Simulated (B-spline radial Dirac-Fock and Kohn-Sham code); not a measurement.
# Scattering functions of Ra¹⁸⁺

System: Ra¹⁸⁺ in the configuration [Xe] 4f14 5d2.

Input file task.json (cfg lists n, l and occupation; rrms is the nuclear radius in fm):

```json
{"items": [{
  "Z": 88,
  "q": 18,
  "cfg": [[1, 0, 2], [2, 0, 2], [2, 1, 6], [3, 0, 2], [3, 1, 6], [3, 2, 10], [4, 0, 2], [4, 1, 6], [4, 2, 10], [4, 3, 14], [5, 0, 2], [5, 1, 6], [5, 2, 2]],
  "A": 226,
  "rrms": 5.7211,
  "do": ["scatter"],
  "s": [0.0, 0.05, 0.1, 0.15, 0.2, 0.25, 0.3, 0.35, 0.4, 0.45, 0.5, 0.6, 0.7, 0.8, 0.9, 1.0, 1.1, 1.2, 1.4, 1.6, 1.8, 2.0, 2.5, 3.0, 3.5, 4.0, 5.0, 6.0],
  "pz": [0, 0.1, 0.15, 0.21, 0.32, 0.46, 0.68, 0.99, 1.5, 2.1, 3.1, 4.6, 6.7, 9.9, 14.0, 21.0, 31.0, 46.0, 67.0, 98.0, 140.0],
  "hv_scatter": [1000, 5000, 20000, 30000, 50000, 200000, 500000, 1000000]
}]}
```

Launch: `python xray_run.py task.json out`

Level of theory: Dirac-Fock densities; a radial finite-basis atomic code. f₀ is the Fourier transform of the spherical electron density, S the Waller-Hartree incoherent function, and s = sin θ/λ. The electron scattering factor follows from the Mott-Bethe formula f_e = 0.023934 Å⁻¹·(Z − f₀)/s².

```
s (Å⁻¹)      f₀       S  f_e (Å)
      0  70.000   0.000        –
   0.05  69.770   0.200  174.524
    0.1  69.091   0.782   45.258
   0.15  67.989   1.700   21.286
    0.2  66.509   2.887   12.859
   0.25  64.706   4.267    8.920
    0.3  62.644   5.768    6.743
   0.35  60.392   7.331    5.394
    0.4  58.014   8.911    4.486
   0.45  55.572  10.484    3.833
    0.5  53.120  12.034    3.339
    0.6  48.355  15.044    2.636
    0.7  43.953  17.911    2.151
    0.8  40.011  20.595    1.795
    0.9  36.526  23.055    1.521
      1  33.449  25.284    1.306
    1.1  30.718  27.309    1.133
    1.2  28.282  29.175    0.993
    1.4  24.159  32.583    0.780
    1.6  20.919  35.695    0.627
    1.8  18.453  38.577    0.514
      2  16.620  41.252    0.427
    2.5  13.696  46.974    0.285
      3  11.608  51.217    0.203
    3.5   9.689  54.282    0.153
      4   8.025  56.603    0.120
      5   5.862  59.983    0.079
      6   4.841  62.332    0.055
```

f₀ starts at the number of electrons, 70, and has fallen to half at s ≈ 0.95 Å⁻¹. The sum of ⟨r²⟩ over the electrons is 12.51 bohr². For an ion f_e diverges as s goes to zero, because of the net charge.

Values without a named source are computed, but for edge energies of neutral atoms, which are taken from tables.
